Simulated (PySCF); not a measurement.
Distorted geometries of Ac(OCH3)3

Ac(OCH3)3 (singlet). PySCF 2.14.0, RKS B3LYP, Ac Stuttgart RSC 1997 with ECP60, O def2-SVP, C def2-SVP, H def2-SVP; non-relativistic Hamiltonian with scalar-relativistic core potentials where named; density fitting; no spin-orbit coupling. Relaxed geometry:

```xyz
16

Ac    0.0000    0.0000   -0.0067
O     2.2626    0.0026   -0.0003
C     3.6534   -0.0006    0.0062
H     4.0742    0.2948   -0.9772
H     4.0689    0.7063    0.7539
H     4.0695   -1.0016    0.2440
O    -1.1335    1.9582   -0.0003
C    -1.8262    3.1642    0.0062
H    -2.2923    3.3810   -0.9772
H    -2.6461    3.1706    0.7539
H    -1.1674    4.0251    0.2440
O    -1.1291   -1.9608   -0.0003
C    -1.8272   -3.1636    0.0062
H    -1.7818   -3.6757   -0.9772
H    -1.4228   -3.8769    0.7539
H    -2.9021   -3.0235    0.2440
```

Q: Order these distorted geometries by energy above the relaxed one, lowest first.
A.
```xyz
16

Ac    0.0382   -0.0319   -0.0188
O     2.2822    0.0353   -0.0226
C     3.6075   -0.1059   -0.0557
H     3.9208    0.2540   -1.0537
H     4.1975    0.7914    0.7585
H     4.1225   -0.9083    0.2971
O    -1.1446    2.0599    0.0348
C    -1.8572    3.1148    0.0528
H    -2.3120    3.3266   -0.9282
H    -2.6194    3.1630    0.7068
H    -1.1911    3.9862    0.2073
O    -1.0672   -1.8784    0.0341
C    -1.9346   -3.1645    0.0999
H    -1.7611   -3.7093   -0.9265
H    -1.3569   -3.9088    0.6174
H    -2.9247   -3.0240    0.2699
```
B.
```xyz
16

Ac    0.0194    0.2642    0.0864
O     2.1214    0.1158    0.1926
C     3.6533   -0.0230    0.0357
H     4.0431    0.2327   -0.9428
H     4.0885    0.7962    1.0201
H     4.0637   -0.9870    0.1728
O    -1.1908    2.0649    0.3084
C    -1.8437    2.8894    0.1509
H    -2.3742    3.3186   -0.9897
H    -2.4919    3.2028    0.4709
H    -0.9635    3.9813   -0.0693
O    -1.0455   -2.1682   -0.0946
C    -1.8370   -2.9991   -0.1554
H    -1.8042   -3.7718   -1.1481
H    -1.5785   -3.8575    0.8569
H    -2.8602   -3.0594    0.1781
```
C.
```xyz
16

Ac    0.0135    0.0794    0.0802
O     2.1946   -0.0129   -0.0373
C     3.6621   -0.0775   -0.0677
H     4.0915    0.2714   -0.9032
H     4.1133    0.7546    0.8201
H     4.1844   -0.8917    0.2452
O    -1.1664    1.9604    0.0145
C    -1.9179    3.1581   -0.0095
H    -2.3828    3.3766   -0.9918
H    -2.5597    3.1086    0.7031
H    -1.1290    3.9815    0.2587
O    -1.1206   -1.9387    0.0699
C    -1.8634   -3.1725   -0.0087
H    -1.6912   -3.6501   -0.9670
H    -1.4976   -3.9604    0.5592
H    -2.9308   -2.9868    0.3073
```

A: C (2.05 eV), A (2.57 eV), B (13.26 eV).

Q: Which forces (eV/Å) act in the one that lies 2.57 eV up?

A: 
```
Ac  -0.46  2.68  0.01
O   -1.46 -1.06  0.66
C    1.44  6.97  0.42
H    0.87 -0.49  0.02
H   -1.36 -1.92 -1.99
H    1.04 -3.63  0.87
O    3.52 -6.75  0.19
C    1.22  4.34 -3.18
H   -0.49  0.26 -0.59
H   -3.34  0.10  3.22
H   -0.27  0.84  0.32
O   -2.92 -3.77  0.42
C    6.61  0.71 -4.15
H   -0.94  1.31  0.99
H   -0.17 -0.25  1.74
H   -3.29  0.65  1.05
```
Forces carry noise of the integration grid, about 0.01 to 0.03 eV/Å.

No frequency check is given that shows the relaxed geometry to be a minimum, and it was reached by following one of several unstable modes of a saddle point.

Run times: 4 timed runs behind this (inputs of 16 atoms) took 14 to 58 s of wall time each, on 4 threads of Intel Xeon 6975P-C (Granite Rapids). The hosts were shared with other jobs.
